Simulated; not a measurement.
Reactions of ClFGeH$_{4}$Si (`F[SiH](Cl)[GeH3]`).

Program: an electronic-structure code. Geometries: PBE0-D4/def2-TZVP. ΔE: electronic, gas phase. CCSD(T)/CBS adds triple-zeta CCSD(T) − MP2 to the extrapolated MP2 energy (def2 sets, frozen cores). This one scheme is used for every species, atoms too. Functionals use def2-TZVPP. Open shells (•) are unrestricted, without spin–orbit coupling. Spin–orbit coupling would lower the free atoms: a little for Cl, F. Bonds to Ge, Se are less sure, by a few kJ/mol each and by 10 to 20 or more in all where they break to atoms, as the def2 sets lack core-valence functions. Scalar relativity is left out up to krypton. Each species was taken in one conformer, which may not be the lowest. Close contacts that the SMILES don't draw, and that count in the energies: Cl···Al 2.60 Å in `O[B]([AlH2])CCl`.

```tsv
reaction	MP2/CBS(def2) (kJ/mol)	B2PLYP (kJ/mol)
`F[SiH](Cl)[GeH3]` + `OC(O)F` → `OC(F)[O][GeH3]` + `F[SiH2]Cl`	-27	-28
`F[SiH](Cl)[GeH3]` + `O[B]([AlH2])CCl` → `F[SiH]([AlH2])[GeH3]` + `OB(Cl)CCl`	-9	-16
`F[SiH](Cl)[GeH3]` + `[SiH3][SiH2]Cl` → `Cl[SiH2][SiH2][GeH3]` + `F[SiH2]Cl`	-18	-13
`F[SiH](Cl)[GeH3]` + `C[SeH]` → `C[Se][SiH](F)Cl` + GeH₄	-66	-54
`F[SiH](Cl)[GeH3]` + F• → `F[Si](Cl)[GeH3]`• + H–F	-220	-192
`F[SiH](Cl)[GeH3]` + `BC(=C)O` → `BC(=C)[O][GeH3]` + `F[SiH2]Cl`	-14	-12
`F[SiH](Cl)[GeH3]` + `N=C=S` → `S=C=[N][GeH3]` + `F[SiH2]Cl`	-49	-45
`F[SiH](Cl)[GeH3]` + Cl• → `F[Si](Cl)[GeH3]`• + HCl	-59	-51
`F[SiH](Cl)[GeH3]` + `C=CN[SiH2]Cl` → `C=C[N]([GeH3])[SiH2]Cl` + `F[SiH2]Cl`	-11	3
```

Q: Give the CCSD(T)/CBS values in the same order. (Best estimate.)

A: the program gave: -23, -11, -16, -57, -194, -8, -41, -49, -4 kJ/mol.

Largest T1 diagnostic: 0.019, for `N=C=S`.

Wall-clock times of runs on species here (2 to 14 atoms): PBE0-D4/def2-TZVPP single point (21 runs), 0.15 to 15 s each on 2 to 4 threads, plus one NVIDIA H100 GPU for one of the runs; PBE0-D4/def2-TZVP vibrational analysis (16 runs), 1.2 s to 6.5 min each on 2 to 4 threads. They ran on various AMD EPYC, Arm Neoverse and Intel Xeon processors (where recorded). Some hosts and some GPUs were shared, and the program was a development build.
